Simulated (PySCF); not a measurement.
B(H)2(OH)(HNMe2) (C2H10BNO), SMILES BO.N(C)C (of its parts, which are bonded in the computed structure), neutral, multiplicity 1. Coordinates come from a PBE0-D3(BJ)/def2-SVP optimisation. The structure was generated by enumeration; whether it is a known compound was not checked.

Method: PBE0-D3(BJ)/def2-SVP (PySCF).

Harmonic wavenumbers (cm⁻¹): 104, 212, 224, 256, 302, 350, 390, 449, 633, 830, 933, 958, 1031, 1048, 1077, 1101, 1141, 1166, 1208, 1246, 1254, 1278, 1408, 1434, 1442, 1467, 1473, 1479, 1489, 2381, 2434, 3061, 3065, 3163, 3168, 3196, 3198, 3524, 3960. Rotational constants (GHz): 7.809, 3.442, 2.650; symmetry number 1.

Task: Work out the zero-point energy and the ideal-gas rigid-rotor harmonic-oscillator thermochemistry at 298.15 K and 1 atm.

Result: ZPE = ½ Σ hcν = ½ × 58536 cm⁻¹ = 83.68 kcal/mol. H − E(el) = 88.68 kcal/mol. Entropy in cal/(mol K): translation 38.86, rotation 25.91, vibration 14.83, total 79.60. G − E(el) = 64.95 kcal/mol. Cp = 26.87 cal/(mol K). Modes under 150 cm⁻¹ make the vibrational entropy uncertain.
